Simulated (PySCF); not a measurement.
C5H4F2O, SMILES O=C1C=CCC1(F)F. Heavy atoms are numbered as in [O:1]=[C:2]1[CH:3]=[CH:4][CH2:5][C:6]1([F:7])[F:8]. Hydrogens are named by the atom that carries them.

The structure is a stationary point at PBE0-D3(BJ)/def2-SVP. This is a generated structure with no PubChem entry under its InChIKey; it may be hypothetical. One conformer was computed; it need not be the lowest.

The numbers are results of PBE/def2-TZVP in PySCF, not measurements.

ESP charges are fitted to the potential on shells at 1.4 to 2.0 van der Waals radii. Atomic charges (e), one atom of each kind:

```csv
atom,IAO,meta-Löwdin,Löwdin,Mulliken,ESP fit
O1,-0.36,-0.35,0.19,-0.21,-0.44
C2,0.32,0.31,-0.32,0.07,0.54
C3 (CH),-0.21,-0.17,-0.11,-0.14,-0.36
C4 (CH),(withheld),-0.05,-0.09,-0.12,-0.05
C5 (CH2),-0.32,-0.26,-0.20,-0.17,-0.24
C6,0.51,0.49,-0.51,0.36,0.35
F7,(withheld),-0.26,0.21,-0.15,-0.20
H on C3,(withheld),0.14,0.15,0.13,0.19
H on C4,(withheld),0.14,0.15,0.13,0.14
H on C5,(withheld),0.15,0.16,0.12,0.13
```

**Question.** Some entries are withheld; supply them. (An estimate is asked for; the answer gives what the named calculation found.)

**Answer.** 
- C4 (CH), IAO: -0.08
- F7, IAO: -0.27
- H on C3, IAO: 0.17
- H on C4, IAO: 0.17
- H on C5, IAO: 0.18

**Question.** Give the Mayer and Wiberg (Löwdin basis) orders of the bonds. (Estimate from the structure and the level; the computed values follow.)

**Answer.** 
```json
[
 {"bond": "O1–C2", "Mayer": "2.14", "Wiberg": "2.68"},
 {"bond": "C2–C3", "Mayer": "1.04", "Wiberg": "1.23"},
 {"bond": "C3–C4", "Mayer": "1.71", "Wiberg": "1.89"},
 {"bond": "C4–C5", "Mayer": "1.04", "Wiberg": "1.21"},
 {"bond": "C2–C6", "Mayer": "0.92", "Wiberg": "0.98"},
 {"bond": "C5–C6", "Mayer": "0.99", "Wiberg": "1.12"},
 {"bond": "C6–F7", "Mayer": "1.13", "Wiberg": "1.73"},
 {"bond": "C6–F8", "Mayer": "1.13", "Wiberg": "1.73"}
]
```
